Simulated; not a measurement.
Results of a calculation; reference values are marked as such.
Ionisation of the mendelevium ion Md3+, [Rn] 5f12, to [Rn] 5f11 as the strength of local exchange is varied. Code: a radial shooting solver on a logarithmic mesh with Libxc functionals. Model: scalar-relativistic Kohn-Sham, Slater X-alpha exchange (alpha = 2/3 is LDA exchange), no correlation, spin-unpolarised, spherical densities, finite nucleus; Fermi nuclear charge, rms radius 5.89 fm (estimated from 0.836 A^(1/3) + 0.57 fm).

alpha  E(Md3+) (hartree)  exchange (hartree)  IE (eV)  -e of the level emptied (eV)  <r> of it (bohr)
0.58         -35509.0266           -462.0286   40.197                   31.991 (5f)             1.051
0.607        -35530.7546           -483.8467   40.967                   32.706 (5f)             1.046
0.614        -35536.3900           -489.5077   41.168                   32.893 (5f)             1.045
0.667        -35579.0889           -532.4296   42.707                   34.326 (5f)             1.036
0.718        -35620.2271           -573.8316   44.216                   35.734 (5f)             1.027
0.868        -35741.5096           -696.1678   48.809                   40.045 (5f)             1.004
0.913        -35777.9780           -733.0332   50.231                   41.385 (5f)            0.9970
1.024        -35868.0982           -824.2921   53.826                   44.783 (5f)            0.9811

NIST Atomic Spectra Database: 40.0 +/- 0.4 eV (semi-empirical). The central value is not met in this range of alpha. Spin polarisation and multiplet splitting are left out, so open shells lie too high by an amount that depends on their filling. Spin-orbit splitting is averaged out at the scalar-relativistic level.

Beside tabulated values, note that spin-unpolarised runs miss the spin-polarisation part of the exchange energy of open shells, and scalar-relativistic runs lack spin-orbit coupling.

Run times: 16 timed runs behind this needed 0.17 to 0.24 s of wall time each (median 0.18 s), on one thread (processor not recorded).
